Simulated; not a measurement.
The numbers below are computed, except where a source is named.
Neutral meitnerium inside a hard spherical wall (all orbitals vanish at R), configuration held at [Rn] 5f14 6d7 7s2 and not refilled when levels cross. Level of theory: scalar-relativistic Kohn-Sham, LDA (Slater exchange, VWN5 correlation), spin-polarised, spherical densities, finite nucleus; open shells are filled with parallel spins first (spin-orbit coupling, left out, can overturn this in heavy ions); Fermi nuclear charge, rms radius 6.02 fm (estimated from 0.836 A^(1/3) + 0.57 fm) (a radial shooting solver on a logarithmic mesh with Libxc functionals). Eigenvalues in eV for spin up, with the zero of energy where the potential of the charges vanishes at infinity; a dash marks a level that is unbound or too diffuse for the functional's potential to be trusted. A positive occupied level is held by the wall or, in an anion where self-interaction has pushed it up, behind a barrier. The pressure on the wall is -dE/dV.

R (bohr)	E (hartree)	kinetic (hartree)	e(6p)	e(5f)	e(7s)	e(6d)	e(7p, empty)	e(7d, empty)	pressure (GPa)
free	-43568.8669	56325.530	-51.404	-50.196	-8.786	-6.724	-1.297	-	0
20	-43568.8669	56325.530	-51.404	-50.196	-8.786	-6.724	-1.297	0.953	< 0.0001
15	-43568.8669	56325.530	-51.404	-50.196	-8.786	-6.724	-1.294	1.489	< 0.0001
8	-43568.8656	56325.545	-51.325	-50.115	-8.723	-6.653	-0.887	4.821	0.0711
7	-43568.8612	56325.588	-51.149	-49.933	-8.579	-6.497	-0.405	6.675	0.399
6	-43568.8421	56325.743	-50.619	-49.380	-8.123	-6.027	0.745	10.055	2.36
4	-43568.3579	56328.471	-44.935	-43.178	-1.898	-0.681	12.276	33.167	118
3.5	-43567.7189	56331.524	-40.687	-38.337	4.187	3.797	22.436	49.852	366
3	-43566.1252	56338.657	-33.479	-29.941	16.982	12.271	42.645	79.730	1300
2.5	-43561.6367	56357.882	-19.688	-14.181	47.066	30.229	86.637	138.53	5610
2	-43546.4801	56419.261	13.586	19.436	128.88	75.609	194.98	271.09	32300

Time and hardware: 11 timed runs behind this took 0.26 to 0.31 s of wall time each (median 0.27 s), on one thread (processor not recorded).
